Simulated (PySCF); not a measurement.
**Telling isomers of C$_{9}$H$_{9}$FO$_{2}$ apart by NMR**

Level of theory: PBE0/pcSseg-1 with gauge-including orbitals, coordinates at the GFN2-xTB level, in PySCF (relativity neglected, fast rotation and ring inversion assumed for equivalent nuclei, a single conformation, gas phase).

References, each an isolated molecule treated in the same way: 1H, 13C against TMS. Splittings of carbon signals by F and P are missing where no couplings were computed. Where no couplings were computed, multiplicities follow the n + 1 count of equivalent neighbours, and m marks all less simple cases (inequivalent or close neighbours, rings, F or P nearby). Shifts are as computed. Against solution values, carbons near 30 ppm lie about +3 ppm off and those near 130 ppm about +5 ppm. Of 1211 compounds with measured shifts, 218 miss one by over three times the rms of a fit or turn the order of signals round; such compounds aren't used in these exercises.

(1) Tabulate the signals of `CC(=O)O[C@@H]1C[C@]12C=CC(F)=C2`, `COc1cc(C(=O)F)ccc1C`, `CCOC(=O)c1cccc(F)c1`, `Cc1oc(C(=O)F)cc1C1CC1`, `COc1cccc2c1[C@H](F)CO2` and their relative energies.

(2) What is the quickest way to tell CC(=O)O[C@@H]1C[C@]12C=CC(F)=C2 from COc1cccc2c1[C@H](F)CO2?

(3) What is the quickest way to tell Cc1oc(C(=O)F)cc1C1CC1 from COc1cccc2c1[C@H](F)CO2?

(4) What is the quickest way to tell COc1cc(C(=O)F)ccc1C from COc1cccc2c1[C@H](F)CO2?

## Answers

(1) 
```tsv
SMILES	carbon types	δC	δH	E rel. (kcal/mol)
CC(=O)O[C@@H]1C[C@]12C=CC(F)=C2	3×C 4×CH 1×CH2 1×CH3	175.4, 173.3, 143.5, 132.9, 117.6, 62.3, 43.0, 23.2, 20.6	6.58 (m, 1H), 6.49 (m, 1H), 5.60 (m, 1H), 5.51 (m, 1H), 2.13 (m, 1H), 2.08 (s, 3H), 1.79 (m, 1H)	46.8
COc1cc(C(=O)F)ccc1C	4×C 3×CH 2×CH3	166.4, 164.7, 143.2, 135.5, 130.9, 128.1, 117.2, 56.5, 20.9	7.97 (m, 1H), 7.64 (m, 1H), 7.59 (d, 1H), 4.09 (s, 3H), 2.45 (s, 3H)	2.4
CCOC(=O)c1cccc(F)c1	3×C 4×CH 1×CH2 1×CH3	172.6, 171.3, 137.5, 135.3, 132.4, 126.2, 122.9, 64.6, 16.0	8.39 (d, 1H), 8.12 (m, 1H), 7.77 (m, 1H), 7.53 (m, 1H), 4.46 (q, 2H), 1.55 (t, 3H)	0.0
Cc1oc(C(=O)F)cc1C1CC1	4×C 2×CH 2×CH2 1×CH3	166.0, 156.8, 142.5, 138.1, 134.0, 15.4, 8.3, 7.4	7.77 (m, 1H), 2.58 (s, 3H), 1.73 (m, 1H), 0.86 (m, 2H), 0.46 (m, 2H)	27.2
COc1cccc2c1[C@H](F)CO2	3×C 4×CH 1×CH2 1×CH3	171.1, 165.5, 138.2, 117.5, 107.9, 104.6, 95.2, 80.9, 56.1	7.55 (m, 1H), 6.72 (d, 1H), 6.53 (m, 1H), 6.33 (d, 1H), 4.87 (m, 1H), 4.78 (m, 1H), 4.06 (s, 3H)	25.0
```

Energies are electronic energies at PBE0/pcSseg-1 on these geometries, without zero-point or thermal terms, each for the one conformer computed, which needn't be the lowest.

(2) Both give the same number of carbon signals, with the same numbers of each carbon type, so the positions decide. The first has a three-membered-ring carbon (C) at 43.0 ppm, the second an sp3 CH2 bonded to O at 80.9 ppm. Their most deshielded carbons lie at 175.4 and 171.1 ppm. In the proton spectra the most deshielded non-exchanging signals are 6.58 (m, 1H) and 7.55 (m, 1H).

(3) Count the carbon signals: 8 against 9. The first has a three-membered-ring carbon (CH) at 8.3 ppm, the second an sp3 CH2 bonded to O at 80.9 ppm. Their most deshielded carbons lie at 166.0 and 171.1 ppm.

(4) Both give the same number of carbon signals, but DEPT or the intensities differ. The first has a methyl carbon on an aromatic ring (CH3) at 20.9 ppm, the second an sp3 CH2 bonded to O at 80.9 ppm. Their most deshielded carbons lie at 166.4 and 171.1 ppm. In the proton spectra the most deshielded non-exchanging signals are 7.97 (m, 1H) and 7.55 (m, 1H).

Timing: 5 timed runs behind this (PBE0/pcSseg-1 NMR shielding; inputs of 21 atoms) took 59 s to 2.7 min of wall time each (median 66 s), on one thread of Intel Xeon Platinum 8488C (where recorded). Some hosts were shared, so the times are rough.
